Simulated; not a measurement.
Results of a calculation; reference values are marked as such.
Am, 95 electrons, occupied as [Rn] 5f6 6d1 7s2 (not the ground configuration). Level of theory: scalar-relativistic Kohn-Sham, PBEsol, spin-polarised, spherical densities, finite nucleus; open shells are filled with parallel spins first (spin-orbit coupling, left out, can overturn this in heavy ions); Fermi nuclear charge, rms radius 5.9048 fm (a radial shooting solver on a logarithmic mesh with Libxc functionals).

Radial electron density D(r) = 4 pi r^2 rho(r):

| r (bohr) | D(r) (e/bohr) | spin D(r) |
|---|---|---|
| 0.000621 | 14.03 | 0.00000682 |
| 0.0007287 | 17.36 | 0.00000837 |
| 0.0008552 | 21.38 | 0.0000102 |
| 0.001004 | 26.22 | 0.0000123 |
| 0.001178 | 31.97 | 0.0000148 |
| 0.001382 | 38.74 | 0.0000175 |
| 0.001622 | 46.62 | 0.0000204 |
| 0.001918 | 56.10 | 0.0000234 |
| 0.002251 | 66.26 | 0.0000260 |
| 0.002642 | 77.38 | 0.0000276 |
| 0.0031 | 89.17 | 0.0000276 |
| 0.003638 | 101.2 | 0.0000246 |
| 0.00427 | 112.8 | 0.0000168 |
| 0.005011 | 123.3 | 0.00000153 |
| 0.00588 | 131.6 | -0.0000247 |
| 0.0069 | 136.9 | -0.0000666 |
| 0.008097 | 138.7 | -0.000130 |
| 0.009502 | 136.7 | -0.000220 |
| 0.01115 | 131.9 | -0.000345 |
| 0.01309 | 126.0 | -0.000506 |
| 0.01536 | 121.8 | -0.000703 |
| 0.01802 | 122.4 | -0.000922 |
| 0.02115 | 130.2 | -0.00113 |
| 0.02502 | 146.3 | -0.00128 |
| 0.02936 | 165.5 | -0.00125 |
| 0.03445 | 182.0 | -0.000848 |
| 0.04043 | 188.6 | 0.000345 |
| 0.04744 | 181.8 | 0.00332 |
| 0.05568 | 165.8 | 0.0104 |
| 0.06534 | 151.8 | 0.0269 |
| 0.07667 | 151.0 | 0.0629 |
| 0.08998 | 164.9 | 0.136 |
| 0.1056 | 180.4 | 0.269 |
| 0.1239 | 178.8 | 0.483 |
| 0.1454 | 154.9 | 0.779 |
| 0.1706 | 125.3 | 1.11 |
| 0.2002 | 113.6 | 1.36 |
| 0.235 | 123.5 | 1.38 |
| 0.2758 | 133.4 | 1.07 |
| 0.3262 | 120.1 | 0.495 |
| 0.3828 | 88.31 | 0.0348 |
| 0.4492 | 59.52 | 0.108 |
| 0.5272 | 46.56 | 0.990 |
| 0.6186 | 43.61 | 2.55 |
| 0.726 | 39.47 | 4.21 |
| 0.852 | 31.20 | 5.33 |
| 0.9998 | 22.69 | 5.55 |
| 1.173 | 16.81 | 4.94 |
| 1.377 | 12.93 | 3.88 |
| 1.616 | 9.589 | 2.74 |
| 1.896 | 6.436 | 1.80 |
| 2.225 | 3.926 | 1.14 |
| 2.611 | 2.341 | 0.728 |
| 3.064 | 1.499 | 0.463 |
| 3.596 | 1.039 | 0.279 |
| 4.254 | 0.6924 | 0.143 |
| 4.992 | 0.4140 | 0.0623 |
| 5.858 | 0.2053 | 0.0209 |
| 6.874 | 0.08271 | 0.00501 |
| 8.067 | 0.02674 | 0.000762 |
| 9.467 | 0.006724 | 0.0000704 |
| 11.11 | 0.001269 | 0.0000205 |
| 13.04 | 0.0001755 | 0.0000104 |

D(r) has 4 maxima, at r = 0.00803, 0.0404, 0.113, 0.278 bohr, and minima at 0.0164, 0.0713, 0.199 bohr, inside which lie 1.82, 10.80, 30.13 electrons.

The run behind this took 0.46 s (wall time) on one thread (processor not recorded).
